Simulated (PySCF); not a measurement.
# Zero-point energy and free energy from harmonic frequencies

System: formamide cation (H$_{2}$N–CHO, CH$_{3}$NO), charge +1, doublet, at the geometry optimised at the base level (a state made from the parent by changing its charge; the spin is typed, not shown lowest). Level: B3LYP/3-21G, frequencies (PySCF). Sums are taken with unrounded values, so a last digit can differ.

Electronic energy -168.597043 Eh; harmonic frequencies (cm⁻¹, unscaled): 491, 683, 888, 1015, 1067, 1171, 1354, 1603, 1715, 3049, 3424, 3516. At 298.15 K and 1 atm the ideal-gas enthalpy is -168.547254 Eh and the entropy 61.37 cal/(mol K).

Q: Work out the zero-point energy, the thermal part of the enthalpy and the Gibbs energy.

A: The frequencies add up to 19977 cm⁻¹; half of that over 219474.6 cm⁻¹/Eh is 0.04551 Eh = 28.56 kcal/mol (the program: 28.56). H - E - ZPE = 2.69 kcal/mol comes from translation, rotation, pV and thermally filled vibrations (RT = 0.592 kcal/mol). TS = 298.15 × 61.37/1000 = 18.30 kcal/mol = 0.02916 Eh, so G = H - TS = -168.57641 Eh.
